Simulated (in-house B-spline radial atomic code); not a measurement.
Settings and results of a run for Rn+ (an excited or competing configuration). Method: Dirac-Hartree-Fock, average of configuration, Fermi nucleus of rms radius 5.6915 fm. Calculated with a radial B-spline atomic code at the basis-set limit.

Command:
```bash
python run_scf.py task.json out
```
Settings (nuclear radius in fm, mass in u):
```
Z                86
configuration    1s2 2s2 2p6 3s2 3p6 3d10 4s2 4p6 4d10 4f14 5s2 5p6 5d10 6s1 6p6
hamiltonian      dirac
method           hf
spin_polarised   False
nucleus          fermi
rms_radius       5.6915
atomic_mass      222.01758
speed_of_light   137.035999084
```

Output (hartree, bohr):
```
 radial grid: 80 intervals, B-splines of order 8, outer radius 60 bohr

 iter        energy (Eh)    residual
    1      -23599.224356    1.28e+00
    2      -23600.690676    1.09e-01
    3      -23600.833042    2.91e-02
    4      -23600.840063    1.25e-02
    5      -23600.841309    2.27e-03
    6      -23600.841390    6.01e-04
    7      -23600.841396    1.03e-04
    8      -23600.841397    2.56e-05
    9      -23600.841397    3.34e-06
   10      -23600.841397    5.41e-07

 total energy                    -23600.84140
 kinetic                           27944.1935
 electron-nucleus                 -60089.1255
 electron-electron                  8544.0906

 first-order corrections (not in the total)
   Gaunt                            32.8775
   retardation                      -3.4819
   frequency dependence             -0.7168
   self-energy                      25.4707
   Uehling                          -5.7561
   Wichmann-Kroll                    0.2823
   recoil                            0.0342

 orbital      occ     eigenvalue          <r>       <r^2>       <1/r>       r_max    small
 1s1/2      2.000     -3641.5328    0.0150432 0.000315311      109.17    0.009128  1.09e-01
 2s1/2      2.000      -669.2203    0.0624991  0.00469417     27.2404     0.05363  2.54e-02
 2p1/2      2.000      -642.7547    0.0510969  0.00328667     27.1497     0.03895  2.54e-02
 2p3/2      4.000      -541.5279    0.0604836  0.00445757     21.0718      0.0471  2.21e-02
 3s1/2      2.000      -167.2524     0.162324    0.030305      9.9796      0.1509  8.63e-03
 3p1/2      2.000      -155.3192     0.153248   0.0274783     9.87607      0.1404  8.56e-03
 3p3/2      4.000      -132.1556     0.170188   0.0336745      8.2859      0.1566  7.59e-03
 3d3/2      4.000      -112.9918     0.147634   0.0255891     8.16762      0.1213  7.45e-03
 3d5/2      6.000      -108.1838      0.15273    0.027259     7.82528      0.1257  7.19e-03
 4s1/2      2.000       -41.7340     0.356275    0.143327     4.24095      0.3379  3.01e-03
 4p1/2      2.000       -36.4436     0.356423    0.144585     4.13026      0.3351  2.91e-03
 4p3/2      4.000       -30.5447      0.39003    0.172847     3.60326      0.3667  2.57e-03
 4d3/2      4.000       -21.9724     0.391249    0.176566      3.4084      0.3567  2.36e-03
 4d5/2      6.000       -20.8630     0.401976    0.186143     3.28931      0.3664  2.26e-03
 4f5/2      6.000        -9.6180     0.403279    0.192222     2.97599      0.3196  1.90e-03
 4f7/2      8.000        -9.3523     0.408912    0.197497     2.93105       0.324  1.86e-03
 5s1/2      2.000        -8.8236     0.776617     0.67417     1.78714      0.7245  8.41e-04
 5p1/2      2.000        -6.8300     0.817268    0.750217     1.67798      0.7525  7.62e-04
 5p3/2      4.000        -5.5953     0.895423    0.900246     1.49126      0.8221  6.53e-04
 5d3/2      4.000        -2.6038      1.05138     1.26265     1.24845      0.9178  4.77e-04
 5d5/2      6.000        -2.4295      1.08427     1.34289     1.20426      0.9446  4.50e-04
 6s1/2      1.000        -1.4734      1.86756     3.91547    0.695984       1.663  1.64e-04
 6p1/2      2.000        -0.8630      2.15405     5.24451     0.59649       1.866  1.21e-04
 6p3/2      4.000        -0.6950      2.43006     6.67788    0.519939       2.088  9.30e-05
```

Cost of the run: 1.8 s on 1 thread of Arm Neoverse V1 (shared host).

For the Dirac Hamiltonian the kinetic term is c α·p + (β - 1)c².
